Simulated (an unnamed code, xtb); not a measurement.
## Relative energy of two structures of C2H5BSi

Structure a: a singlet given by its coordinates. Structure b: a singlet given by its coordinates. Both are isolated molecules in the gas phase, relaxed with PBE0-D3(BJ)/pcseg-1.

a (Å):

```json
{"atom": "C", "x (Å)": "-2.0470", "y (Å)": "-0.6819", "z (Å)": "-2.4428"}
{"atom": "C", "x (Å)": "-1.1906", "y (Å)": "0.4357", "z (Å)": "-0.3436"}
{"atom": "B", "x (Å)": "-1.1039", "y (Å)": "-0.8899", "z (Å)": "-1.2816"}
{"atom": "Si", "x (Å)": "-1.8938", "y (Å)": "0.9770", "z (Å)": "-1.9699"}
{"atom": "H", "x (Å)": "-0.2798", "y (Å)": "-1.7586", "z (Å)": "-1.1561"}
{"atom": "H", "x (Å)": "-2.3491", "y (Å)": "-1.2817", "z (Å)": "-3.2950"}
{"atom": "H", "x (Å)": "-1.7829", "y (Å)": "2.2689", "z (Å)": "-2.7186"}
{"atom": "H", "x (Å)": "-1.9361", "y (Å)": "0.3623", "z (Å)": "0.4559"}
{"atom": "H", "x (Å)": "-0.2636", "y (Å)": "0.8656", "z (Å)": "0.0518"}
```

Close contacts (Å): C1–B3 1.51, C1–Si4 1.73, C2–B3 1.63, C2–Si4 1.85, B3–Si4 2.14, C1–H6 1.08, C2–H8 1.10, C2–H9 1.10, B3–H5 1.20, Si4–H7 1.50.

b (Å):

| atom | x (Å) | y (Å) | z (Å) |
| --- | --- | --- | --- |
| C | -1.6830 | -1.0255 | -0.2537 |
| C | -0.1405 | 0.1603 | 1.8466 |
| B | -0.5399 | -0.5397 | 0.5071 |
| Si | -0.4527 | -1.4857 | -1.4253 |
| H | 0.5433 | -0.7832 | -0.1969 |
| H | 0.3922 | 1.1024 | 1.6574 |
| H | -2.7564 | -1.0571 | -0.1086 |
| H | 0.5431 | -0.4687 | 2.4333 |
| H | -1.0185 | 0.3809 | 2.4642 |

Close contacts (Å): C1–B3 1.46, C1–Si4 1.76, C2–B3 1.56, B3–Si4 2.15, C1–H7 1.08, C2–H6 1.10, C2–H8 1.10, C2–H9 1.10, B3–H5 1.31, Si4–H5 1.73.

Energies in hartree; the thermal terms are from PBE0-D3(BJ)/pcseg-1 harmonic frequencies (ideal gas, rigid rotor, one conformer each, 298.15 K, 1 atm) and include the zero-point energy:

```
                               a           b
E, CCSD(T)/def2-TZVP  −392.839464  −392.854315
   zero-point energy     0.063063     0.065493
        H(298 K) − E     0.068601     0.071807
        G(298 K) − E     0.036262     0.037195
```

Task: Work out ΔE, ΔE₀, ΔH and ΔG for a → b in kcal/mol (1 Eh = 627.51 kcal/mol) and the equilibrium ratio [b]/[a].

Result: 1. ΔE = −392.854315 − (−392.839464) = −0.014851 Eh = −9.32 kcal/mol.
2. ΔE₀ = ΔE + ΔZPE = −0.014851 + (+0.002430) Eh = −7.79 kcal/mol.
3. ΔH = ΔE + (+0.003206) Eh = −7.31 kcal/mol.
4. ΔG = ΔE + (+0.000933) Eh = −8.73 kcal/mol, so ΔS = (ΔH − ΔG)/T = +20.0 J/(mol K).
5. kT = 0.9442 mEh, so K = [b]/[a] = exp(−ΔG/kT) = exp(+14.74) ≈ 2.5 × 10^6.

Structure b is favoured at this temperature. An error of 1 kcal/mol in ΔG would change K by a factor of 5.4. Mirror images and further conformers aren't counted.

Other levels gave ΔE = −9.7 (PBE0-D3(BJ)/pcseg-1); −10.1 (HF/def2-TZVP); −7.4 (MP2/def2-TZVP) kcal/mol. The correlated steps freeze 8 core orbitals. Programs: unnamed code.

The unnamed code was a development build.
